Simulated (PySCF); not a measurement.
Electron correlation in Rf(87+) (rutherfordium, charge +87)

[Ne] 3s2 3p5, 2P determinant. Computed with PySCF 2.14 in an uncontracted even-tempered set (16 s from 34 bohr⁻², ratio 2.5; 13 p from 44 bohr⁻², ratio 2.5; 4 d from 170 bohr⁻², ratio 2.7; 4 f from 260 bohr⁻², ratio 2.7), with scalar relativity by spin-free X2C-1e. Frozen: 1s2; 15 electrons correlated; the 18 highest virtual orbitals of each spin left out.

```
  level  correlation energy (mhartree)
   CCSD                        -749.72
    (T)                          -0.31
CCSD(T)                        -750.03
```

Diagnostics: T1 = 0.00010, D1 = 0.0004, largest double amplitude 0.008.

**Question.** Is a single reference adequate?

**Answer.** Yes, within this model without spin-orbit coupling: T1 lies below 0.03 and no double amplitude reaches 0.07.

At this charge the one-electron X2C treatment keeps the bare 1/r₁₂, with no two-electron picture change or Breit term. The effect here is smaller than on the frozen 1s shell; and a scalar Hamiltonian misses the large spin-orbit splitting of the p shells, which matters for ns² → np² pairs.
